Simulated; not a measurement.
The gradient vanishes at this geometry of ScH2 (point group D∞h).

```xyz
3

Sc     0.0000     0.0000     0.0000
H      0.0000     0.0000     1.9326
H      0.0000     0.0000    -1.9326
```
Charge 0, spin multiplicity 2.

Q: Is this stationary point a minimum or a saddle point for frozen-core MP2/def2-TZVP, unrestricted? Give the evidence from the Hessian.

A: Saddle of order 2, 140i, 140i cm⁻¹. Vibrational wavenumbers (cm⁻¹): 140i, 140i, 1424, 1514. The lowest imaginary mode moves mainly H2, H3. Stepping along it and relaxing lowers the energy by 8.62 kcal/mol: the bonds are kept, in a shape that is bent, 128° (that point against this one: H–Sc 1.81 against 1.93 Å; sorted bond angles differing by up to 52°, perhaps another electronic state), and the point group is then C2v (minimum). At the final point <S²> of the reference = 0.76. Frozen core orbitals: 5, fewer than the noble-gas cores hold. The multiplicity was held at 2; other spin states were not compared, and one may lie lower.
